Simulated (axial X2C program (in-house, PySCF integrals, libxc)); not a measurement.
**What spin–orbit coupling does to AcO**

Calculated with an in-house relativistic program for diatomic molecules. Spin-free means the one-electron spin-free X2C Hamiltonian; two-component (2c) means X2C with spin–orbit coupling and atomic mean-field two-electron Coulomb and Gaunt terms, so the difference of the two also holds small scalar two-electron terms. Basis: Ac dyall-cv3z [15s17p12d7f3g], O dyall-av3z [7s6p3d2f] (cores contracted in-house); Gaussian nuclei, density fitting, unrestricted open shells. Masses: Ac 227.028 u, O 15.995 u.

Spin-free state: M_S = 1/2, Λ = 0 (beyond evenly filled blocks: σα); fragments Ac + O.

```
  level  Re (Å)  ωe (cm⁻¹)  De (eV)  μ (D)
   PBE0   1.942      784.5    7.175  -5.14
     HF   1.938      806.9    4.147  -5.37
   CCSD   1.955      774.9    6.759    n/a
CCSD(T)   1.968      749.1    7.022    n/a
  B3LYP   1.962      758.2    7.072  -5.50
   BP86   1.968      741.2    7.650  -5.10
    PBE   1.964      746.0    7.720  -5.03
```

Correlated methods: 17 electrons correlated (number of frozen shells: Ac 5 s, 4 p, 3 d, 1 f; O 1 s), 335 virtual spin orbitals or spinors in MP2, 140 natural virtuals in coupled cluster.

Dipoles are positive if O is the positive end.

Two-component determinant lowest at the distance of the search:

Ω = 1/2 (⟨Sz⟩ = 0.50, ⟨Lz⟩ = 0.00 at HF); fragments Ac + O.

| level | Re (Å) | ωe (cm⁻¹) | De (eV) | μ (D) |
| --- | --- | --- | --- | --- |
| PBE0 | 1.940 | 788.8 | 7.124 | -5.08 |
| HF | 1.937 | 811.5 | 4.041 | -5.32 |
| CCSD | 1.953 | 778.4 | 6.648 | n/a |
| CCSD(T) | 1.965 | 753.1 | 6.905 | n/a |
| B3LYP | 1.959 | 762.8 | 7.042 | -5.43 |
| BP86 | 1.965 | 745.5 | 7.605 | -5.04 |
| PBE | 1.961 | 750.1 | 7.684 | -4.97 |

(1) From the two tables, how do the constants change at the CCSD(T) level (2c against spin-free)?

The state is one determinant whose occupation by symmetry is held fixed; it was picked as the lowest of a PBE0 search that is not exhaustive. De is counted from the lowest determinant-based energies of the atoms at the same level, without counterpoise correction. Density functionals use the spin component along the axis (collinear). CCSD and (T) use frozen natural virtuals with an MP2 correction for the truncation; (T) itself is uncorrected, so its De runs slightly low. The 2c atoms are single determinants rather than J levels; their spin–orbit lowering is only partly caught, and De is too large by that part. This holds for PBE0, B3LYP, BP86, PBE. Without a current term, density functionals place determinants with orbital angular momentum somewhat too high. Some points did not converge and are left out. The stretched end of a curve changes character and is left out.

Answers

(1) At the CCSD(T) level Re decreases by 0.003 Å and ωe increases by 4.0 cm⁻¹; De changes by -0.117 eV.

Time and hardware: 12 timed runs behind this (inputs of 2 atoms) took 6.3 s to 3.1 min of wall time each (median 11 s), on 2 threads of Arm Neoverse V2. The hosts were shared, so the times are rough.
